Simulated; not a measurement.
Task: All-electron atom: U II in [Xe] 4f(5/2: 6, 7/2: 7) 5d10 5f3 6s2 6p6 6d1 7s2 (not the ground configuration). Calculated with a radial shooting solver on a logarithmic mesh with Libxc functionals: Dirac Kohn-Sham, PBE, spin-unpolarised, spherical densities, finite nucleus; open shells fill j = l - 1/2 first; Fermi nuclear charge, rms radius 5.8571 fm.

Spin-orbit splittings of the eigenvalues, e(l+1/2) - e(l-1/2), with zeta = 2 splitting/(2l+1) and mean radii in bohr:

| shell | occ. | splitting (eV) | zeta (eV) | <r> j=l-1/2 | <r> j=l+1/2 |
|---|---|---|---|---|---|
| 2p | 6 | 3826 | 2551 | 0.04577 | 0.05600 |
| 3p | 6 | 881.6 | 587.7 | 0.1382 | 0.1566 |
| 3d | 10 | ? | ? | 0.1351 | 0.1405 |
| 4p | 6 | 231.6 | 154.4 | 0.3174 | 0.3535 |
| 4d | 10 | 42.81 | 17.12 | 0.3498 | 0.3606 |
| 4f | 13 | 11.25 | 3.216 | 0.3483 | 0.3536 |
| 5p | 6 | 56.09 | 37.39 | 0.6870 | 0.7639 |
| 5d | 10 | 8.490 | 3.396 | 0.8503 | 0.8772 |
| 5f | 3 | 1.050 | 0.2999 | 1.297 | 1.328 |
| 6p | 6 | 9.702 | 6.468 | 1.597 | 1.816 |
| 6d | 1 | 0.7436 | 0.2974 | 2.631 | 2.753 |

Estimate the 3d splitting.

Result: 178.9 eV (zeta = 71.55 eV).

Timing: the run behind this took 0.28 s of wall time on one thread (processor not recorded).
